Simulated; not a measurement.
Species: the neptunium ion Np2+. Configuration: [Hg] 5f5 6p5 6f1 (not the ground configuration). All-electron calculation, scalar-relativistic Kohn-Sham, LDA (Slater exchange, Perdew-Wang correlation), spin-polarised, spherical densities, point nucleus; open shells are filled with parallel spins first (spin-orbit coupling, left out, can overturn this in heavy ions). Program: a radial shooting solver on a logarithmic mesh with Libxc functionals.

Unscreened Slater integrals over Kohn-Sham orbitals (cm^-1). They are taken over the spin-up orbitals. Empty in this configuration: 6d.

| integral | value |
|---|---|
| F0(6f,6f) | 34063 |
| F2(6f,6f) | 18693 |
| F4(6f,6f) | 12571 |
| F6(6f,6f) | 9337.7 |
| F0(6f,5f) | 43899 |
| F2(6f,5f) | 6144.9 |
| F4(6f,5f) | 2377.6 |
| F6(6f,5f) | 1444.6 |
| G0(6f,5f) | 1816.8 |
| G2(6f,5f) | 1937.7 |
| G4(6f,5f) | 1467.1 |
| G6(6f,5f) | 1132.8 |
| F0(6f,6p) | 43152 |
| F2(6f,6p) | 7629.5 |
| G2(6f,6p) | 970.95 |
| G4(6f,6p) | 865.48 |
| F0(6f,6s) | 43692 |
| G3(6f,6s) | 840.91 |
| F0(6f,6d) | 41949 |
| F2(6f,6d) | 12522 |
| F4(6f,6d) | 6126.3 |
| G1(6f,6d) | 7009.4 |
| G3(6f,6d) | 4611.4 |
| G5(6f,6d) | 3367.2 |
| F0(5f,5f) | 145570 |
| F2(5f,5f) | 71627 |
| F4(5f,5f) | 46346 |
| F6(5f,5f) | 33851 |
| F0(5f,6p) | 123560 |
| F2(5f,6p) | 57315 |
| G2(5f,6p) | 41176 |
| G4(5f,6p) | 29944 |
| F0(5f,6s) | 140140 |
| G3(5f,6s) | 46974 |
| F0(5f,6d) | 93404 |
| F2(5f,6d) | 33838 |
| F4(5f,6d) | 18817 |
| G1(5f,6d) | 21801 |
| G3(5f,6d) | 16166 |
| G5(5f,6d) | 12137 |
| F0(6p,6p) | 112640 |
| F2(6p,6p) | 61805 |
| F0(6p,6s) | 122670 |
| G1(6p,6s) | 76569 |
| F0(6p,6d) | 89400 |
| F2(6p,6d) | 43063 |
| G1(6p,6d) | 46649 |
| G3(6p,6d) | 29467 |
| F0(6s,6s) | 137480 |
| F0(6s,6d) | 93305 |
| G2(6s,6d) | 22864 |
| F0(6d,6d) | 77508 |
| F2(6d,6d) | 41710 |
| F4(6d,6d) | 28022 |

Derived for the open shells (J is the average intra-shell exchange parameter used in DFT+U). 5f: F4/F2 = 0.647, F6/F2 = 0.473, J = (286 F2 + 195 F4 + 250 F6)/6435 = 5903 cm^-1. 6p: J = F2/5 = 12360 cm^-1. 6f: F4/F2 = 0.672, F6/F2 = 0.500, J = (286 F2 + 195 F4 + 250 F6)/6435 = 1574 cm^-1.

The calculation behind this took 0.5 s of wall time on one thread (processor not recorded).
